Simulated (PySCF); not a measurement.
C3H7ClOSi, SMILES C(C=O)C[SiH2]Cl.

Coordinates come from a PBE0-D3(BJ)/def2-SVP optimisation. This is a generated structure with no PubChem entry under its InChIKey; it may be hypothetical. Other conformers were not sampled.

Two levels are set side by side: TDA-PBE/def2-SVPD (PySCF) and TDA-CAM-B3LYP/def2-SVPD (PySCF). Vertical, same geometry. The lowest singlet is HOMO→LUMO 92 % with PBE and HOMO→LUMO 58 %, HOMO−2→LUMO 26 %, HOMO−1→LUMO 10 % with the other functional; states are paired by order. Differences are taken from unrounded values.

```tsv
quantity	TDA-PBE
lowest singlet excitation (eV)	4.30
lowest triplet excitation (TDA) (eV)	3.73
```

**Question.** These are the TDA-PBE values. What does TDA-CAM-B3LYP give? (The exact figures need the calculation; the answer reports its results.)

**Answer.** 
```json
[
 {"quantity": "lowest singlet excitation (eV)", "TDA-CAM-B3LYP": "4.55", "TDA-PBE minus TDA-CAM-B3LYP": "-0.25"},
 {"quantity": "lowest triplet excitation (TDA) (eV)", "TDA-CAM-B3LYP": "3.94", "TDA-PBE minus TDA-CAM-B3LYP": "-0.22"}
]
```

A lower first singlet is the usual sign of a functional without exact exchange. Differences between two approximate levels are no errors against the true value.

Rough cost on one machine, each run with all the roots and properties that it gave: TDA-CAM-B3LYP against TDA-PBE about 5 times.
